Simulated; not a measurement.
Calculated with an electronic-structure code (gas phase, PBE0-D4/def2-TZVP geometries, no zero-point term in ΔE). CBS: MP2 limit from def2 TZ/QZ plus the TZ coupled-cluster correction, frozen cores. DFT in def2-TZVPP. HSE06 is defined as in plane-wave codes. def2 core potentials past Kr. For In outer-core shells are correlated without core-valence functions, which leaves a few kJ/mol of doubt a bond. One conformer a species, not always the lowest.

`C[O][In]([NH2])[NH2]` + `BNC` → `BN(C)C` + `[NH2][In]([NH2])[OH]`  (substitution at a C–O bond)

```csv
level,ΔE (kJ/mol),difference from CCSD(T)/CBS
revPBE-D4,-39.7,2.5
r2SCAN0-D4,-38.5,3.7
HSE06-D4,-38.4,3.8
r2SCANh,-37.7,4.5
LC-ωPBE,-38.6,3.6
HF/def2-SVP,-19.8,22.4
CCSD/def2-SVP,-30.7,11.5
MP2/def2-TZVPP,-46.2,-4.0
CCSD/def2-TZVPP,-39.6,2.6
MP2/CBS(def2),-47.5,-5.3
CCSD(T)/CBS,-42.2,0
```

(1) What do rigid-rotor, harmonic-oscillator terms from PBE0-D4/def2-TZVP frequencies (298.15 K, 1 bar) make of the CCSD(T)/CBS value? (An estimate is asked.)

Largest T1 diagnostic among the species: 0.015.

Answers

(1) The calculation gave: ΔZPE = +0.2 kJ/mol, ΔH = -43.7 kJ/mol, ΔS = -26 J/(mol·K), ΔG = -36.1 kJ/mol. Modes under 50 cm⁻¹ make the entropy rough.

Leaving LDA and LC-ωPBE aside and taking each functional with its dispersion term where it has one, the values, not all of them listed here, spread over 7.3 kJ/mol, from PBE-QIDH to BHLYP-D4. LDA lies −7.9 kJ/mol from PBE without D4. In def2-TZVPP, CCSD(T) changes the Hartree–Fock value by −12.7 kJ/mol (the triples alone add −1.4 kJ/mol) and MP2 changes it by −18.0 kJ/mol.

CCSD(T)/CBS has its own doubt, a few kJ/mol and more with outer-core shells, so smaller differences from it don't rank the levels.

Wall times of runs on species here (9 to 12 atoms): LC-wPBE/def2-TZVPP single point (3 runs), 0.85 to 11 s each on 4 threads; PBE-D4/def2-TZVPP single point (4 runs), 0.9 to 10 s each on 2 to 4 threads; CCSD(T)/def2-SVP single point (4 runs), 0.6 to 26 s each on 2 to 4 threads; CCSD(T)/def2-TZVPP single point (4 runs), 10 s to 7.2 min each on 2 to 4 threads. They ran on various AMD EPYC and Arm Neoverse processors (where recorded). Some hosts were shared, and the program was a development build.
